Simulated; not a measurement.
Valence configurations of neutral dubnium (all share [Rn]). All-electron calculation, scalar-relativistic Kohn-Sham, r2SCAN, spin-polarised, spherical densities, finite nucleus; open shells are filled with parallel spins first (spin-orbit coupling, left out, can overturn this in heavy ions); meta-GGA in the generalised Kohn-Sham scheme; Fermi nuclear charge, rms radius 5.96 fm (estimated from 0.836 A^(1/3) + 0.57 fm). Program: a radial shooting solver on a logarithmic mesh with Libxc functionals. Energies are relative to 5f14 6d3 7s2; eigenvalues in eV for spin up.

| valence | E (eV) | moment (Bohr magnetons) | e(5f) | e(6d) | e(7p) | e(7s) |
|---|---|---|---|---|---|---|
| 5f14 6d3 7s2 | 0.000 | 3 | -23.826 | -3.619 | - | -7.178 |
| 5f13.5 6d3.5 7s2 | 10.414 | 4 | -26.638 | -4.219 | - | -7.444 |
| 5f12.5 6d3.5 7s2 7p1 | 38.562 | 6 | -35.987 | -7.842 | -2.517 | -9.743 |
| 5f14 6d3 7s1 7p1 | 3.434 | 5 | -25.532 | -5.255 | -2.404 | -8.780 |
| 5f12 6d5 7s2 | 46.702 | 7 | -35.179 | -5.980 | - | -8.105 |
| 5f13 6d3 7s2 7p1 | 25.824 | 5 | -33.044 | -7.137 | -2.501 | -9.458 |
| 5f13 6d5 7s1 | 21.520 | 7 | -27.806 | -4.185 | - | -7.513 |
| 5f12 6d3 7s2 7p2 | 58.699 | 7 | -42.588 | -10.814 | -3.687 | -11.661 |
| 5f14 6d1 7s2 7p2 | 6.453 | 3 | -30.487 | -7.552 | -3.519 | -10.241 |
| 5f14 6d4 7s1 | 0.997 | 5 | -22.423 | -3.258 | - | -7.187 |

NIST lists [Rn] 5f14 6d3 7s2 as the ground configuration; this level of theory agrees among the configurations tried. The energies are those of spherical high-spin densities, not of single terms.

Time and hardware: 10 timed runs behind this took 0.42 to 0.45 s of wall time each (median 0.43 s), on one thread (processor not recorded).
